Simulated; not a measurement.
Program: an electronic-structure code. Geometries: PBE0-D4/def2-TZVP. ΔE: electronic, gas phase. CBS: MP2 limit from def2 TZ/QZ plus the TZ coupled-cluster correction, frozen cores. DFT in def2-TZVPP. B3LYP here is the variant with VWN-RPA as its local correlation; programs differ in this. For Se outer-core shells are correlated without core-valence functions, which leaves a few kJ/mol of doubt a bond. Scalar relativity is left out up to krypton. One conformer a species, not always the lowest.

Consider the formal exchange of groups at the Si–C bond: `OC(F)[SiH2]S` + `CC[SeH]` → `S[SiH2]C[SeH]` + `CC(O)F`.

`OC(F)[SiH2]S`:

Z-matrix (Å, degrees):
```
C
F 1 1.403
Si 1 1.914 2 106.5
O 1 1.370 2 110.3 3 -122.4
H 1 1.094 2 106.2 3 121.9
S 3 2.141 1 105.4 2 -75.6
H 3 1.482 1 111.1 2 46.5
H 3 1.482 1 110.5 2 170.8
H 4 0.969 1 108.5 2 79.1
H 6 1.345 3 93.7 1 66.2
```

`CC[SeH]`:

Z-matrix (Å, degrees):
```
C
C 1 1.512
H 1 1.091 2 111.2
H 1 1.095 2 110.4 3 120.3
H 1 1.092 2 111.2 3 -120.1
Se 2 1.958 1 114.0 3 57.4
H 2 1.090 1 112.1 3 -179.9
H 2 1.092 1 111.4 3 -59.4
H 6 1.469 2 95.0 1 63.4
```

`S[SiH2]C[SeH]`:

Cartesian coordinates in Å:
```
S 1.168 2.229 -0.940
Si -0.283 1.007 0.049
C 0.092 -0.818 -0.139
Se -1.103 -1.810 1.056
H 2.164 1.925 -0.090
H -1.569 1.331 -0.612
H -0.351 1.341 1.496
H 1.130 -1.052 0.100
H -0.111 -1.117 -1.168
H -1.137 -3.036 0.249
```

`CC(O)F`:

Cartesian coordinates in Å:
```
C 0.883 -0.340 0.398
C -0.411 0.301 -0.007
O -0.757 -0.132 -1.267
F -1.403 -0.067 0.896
H 0.782 -1.425 0.339
H 1.682 -0.020 -0.272
H 1.136 -0.056 1.419
H -0.370 1.397 0.047
H -1.543 0.342 -1.554
```

```
             level  ΔE (kJ/mol)  difference from CCSD(T)/CBS
            PBE-D4        -31.5                         12.1
         r2SCAN-D4        -39.1                          4.5
          B3LYP-D4        -36.6                          7.0
           ωB97M-V        -40.6                          3.0
              PBE0        -39.6                          4.0
    MP2/def2-TZVPP        -45.5                         -1.9
SCS-MP2/def2-TZVPP        -45.1                         -1.5
   CCSD/def2-TZVPP        -45.5                         -1.9
     HF/def2-QZVPP        -54.5                        -10.9
     MP2/CBS(def2)        -45.7                         -2.1
       CCSD(T)/CBS        -43.6                            0
```

Largest T1 diagnostic among the species: 0.012.

From PBE to PBE0 (25 % exact exchange), in def2-TZVPP and without D4, ΔE moves by −7.3 kJ/mol. In def2-TZVPP, CCSD(T) changes the Hartree–Fock value by +10.6 kJ/mol (the triples alone add +2.1 kJ/mol) and MP2 changes it by +8.5 kJ/mol.

CCSD(T)/CBS has its own doubt, a few kJ/mol and more with outer-core shells, so smaller differences from it don't rank the levels.

Wall times of runs on species here (9 to 10 atoms): PBE-D4/def2-TZVPP single point (4 runs), 2 to 11 s each on 2 to 4 threads; B3LYP-D4/def2-TZVPP single point (4 runs), 3.8 to 9.6 s each on 2 to 4 threads; wB97M-V/def2-TZVPP single point (4 runs), 9.5 to 25 s each on 2 to 4 threads; B97M-V/def2-TZVPP single point (2 runs), 15 to 19 s each on 2 threads; PBE0-D4/def2-TZVP relaxation (4 runs), 22 to 69 s each on 2 to 4 threads; PBE0-D4/def2-TZVP vibrational analysis (2 runs), 2.3 to 3.9 min each on 2 threads. They ran on various Arm Neoverse and Intel Xeon processors (where recorded). Some hosts were shared, so the times are rough. The program was a development build.
